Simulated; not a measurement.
Valence configurations of the protactinium ion Pa3+ (all share [Rn]). Method: Dirac Kohn-Sham, LDA (Slater exchange, Perdew-Wang correlation), spin-unpolarised, spherical densities, finite nucleus; open shells are shared between the two j in proportion to 2j + 1; Fermi nuclear charge, rms radius 5.6995 fm; computed with a radial shooting solver on a logarithmic mesh with Libxc functionals. Energies are relative to 5f2; eigenvalues in eV.

| valence | E (eV) | e(5f5/2) | e(5f7/2) | e(6d3/2) | e(6d5/2) | e(7p1/2) |
|---|---|---|---|---|---|---|
| 5f2 | 0.000 | -24.765 | -24.009 | - | - | - |
| 5f1.5 7s0.5 | 1.759 | -27.295 | -26.498 | - | - | - |
| 5f1 6d1 | 3.222 | -28.164 | -27.337 | -23.989 | -23.133 | - |
| 5f1 7s1 | 4.297 | -29.941 | -29.102 | - | - | - |
| 6d2 | 8.526 | - | - | -25.429 | -24.490 | - |
| 6d1 7s1 | 10.154 | - | - | -26.719 | -25.742 | - |
| 5f1 7p1 | 10.258 | -31.081 | -30.237 | - | - | -19.502 |
| 7s2 | 12.106 | - | - | - | - | - |

NIST lists [Rn] 5f2 as the ground configuration; this level of theory agrees among the configurations tried. The energies are those of spherical spin-averaged densities, not of single terms.

Run times: 8 timed runs behind this took 0.23 to 0.27 s of wall time each (median 0.25 s), on one thread (processor not recorded).
